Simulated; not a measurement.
All-electron calculation, scalar-relativistic Kohn-Sham, PBE, spin-unpolarised, spherical densities, finite nucleus; Fermi nuclear charge, rms radius of each element as measured or else 0.836 A^(1/3) + 0.57 fm. Program: a radial shooting solver on a logarithmic mesh with Libxc functionals. Response by self-consistent Sternheimer equations with the Hartree and adiabatic LDA kernel, the relativistic mass of each level held fixed and spin-orbit coupling left out. For heavy and open-shell atoms this level of theory can miss by tens of per cent. Rank Lr5+, Lr2+, Lr+, Lr4+, Lr3+, Lr, Lr6+ (NIST ground configurations) by static dipole polarisability, largest first.

Answer. Lr 181.0, Lr+ 48.05, Lr2+ 23.72, Lr3+ 5.967, Lr4+ 4.727, Lr5+ 3.914, Lr6+ 3.331 bohr^3.

Time and hardware: 7 timed runs behind this took 1.1 to 5.4 s of wall time each (median 1.2 s), on one thread (processor not recorded).
